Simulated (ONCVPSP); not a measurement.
**Hardness and transferability of assorted potentials**

Generated with ld1.x 7.5 (TM, RRKJ, ultrasoft, PAW), atompaw 4.2 or ONCVPSP 4.0.1. The cutoff is in Ry: for ld1.x and atompaw files where the sum of valence levels is converged to 10 mRy in a Bessel basis, for ONCV files where the hardest occupied wave has 1 mHa per electron of residual kinetic energy. The error is the largest all-electron minus pseudo excitation energy over each file’s own test configurations (ionisations up to +4, promotions, holes and added fractions of an electron), all of which were solved. The labels leave out finer settings (local radius, basis sizes, second energies), which also bear on the numbers. Spin-polarised tests are not counted. The rows are a selection from randomly drawn settings: files with unsolved tests, undetermined cutoffs or missed reference levels are left out.

A true bound ghost makes a file unfit for plane-wave use even where its test errors are small: the radial tests pick states by their node count and pass the ghost by.

| element | potential | cutoff (Ry) | largest error (meV) | bound ghosts |
| --- | --- | --- | --- | --- |
| Sc | ONCV, LDA (Perdew-Zunger), scalar-relativistic, rc 2.15/1.80/1.80/2.35 (spdf), local d, core correction no, reference 3s2 3p6 3d1 4s1.75 4p0.25, qcut 4.7/8.9/9.4/4.2, projectors 2/3/0/3 | 59 | +41 | none |
| Fe | ONCV, PBE, scalar-relativistic, rc 1.10/0.90/1.85 (spd), local smoothed, core correction yes, reference 3s2 3p6 3d6, qcut 14.2/11/9.2, projectors 1/2/2 | 115 | +251 | none |
| Cu | ONCV, PBE, scalar-relativistic, rc 1.05/1.20/0.80 (spd), local d, core correction yes, reference 3s2 3p6 3d9 4s2, qcut 13.6/9.5/17.5, projectors 2/1/0 | 269 | -9.8 | none |
| La | ONCV, PBE, scalar-relativistic, rc 2.50/2.10/3.55/3.60 (spdf), local smoothed, core correction yes, reference 5s2 5p6 5d1 6s1.75, qcut 6/3.8/4.5/3.5, projectors 3/2/2/1 | 35 | -4.7 | none |
| Bi | ONCV, revPBE, scalar-relativistic, rc 1.55/2.70/1.55 (spd), local smoothed, core correction no, reference 5d10 6s2 6p3, qcut 4.3/2.6/8.2, projectors 2/2/1 | 80 | -30 | s |
| Ra | ONCV, LDA (Perdew-Wang 92), scalar-relativistic, rc 3.20/2.45/2.65 (spd), local smoothed, core correction yes, reference 6s2 6p6 7s2, qcut 3.1/3.7/3.1, projectors 2/3/3 | 19 | -12 | none |
| Np | ONCV, PBEsol, scalar-relativistic, rc 2.68/2.10/3.46/1.42 (spdf), local smoothed, core correction yes, reference 5f4 6s2 6p6 6d2 7s1, qcut 4.3/4/3.9/8.1, projectors 2/2/2/2 | 182 | -7.5 | s, p |
| Fm | ONCV, PBEsol, scalar-relativistic, rc 2.10/2.65/2.55/1.35 (spdf), local smoothed, core correction yes, reference 5f12 6s2 6p6 7s2, qcut 5.9/4.4/4.4/12, projectors 2/2/2/2 | 117 | +62 | none |

**Question.** Fill in the row for Ge: ONCV, revPBE, scalar-relativistic, rc 1.80/1.75 (sp), local smoothed, core correction yes, reference 4s2 4p1.5, qcut 4.2/4.6, projectors 2/1.

**Answer.** cutoff 15 Ry, largest error -48 meV, bound ghosts: none.

**Question.** Fill in the row for Pd: ONCV, PBE, fully relativistic, rc 0.95/1.25/1.25 (spd), local smoothed, core correction yes, reference 4s2 4p6 4d9.75, qcut 5.6/13.1/6.6, projectors 1/2/2.

**Answer.** cutoff 442 Ry, largest error -33 meV, bound ghosts: s.

Time and hardware: 10 timed runs behind this took 1.9 to 16 s of wall time each (median 4.7 s), on one thread (processor not recorded).
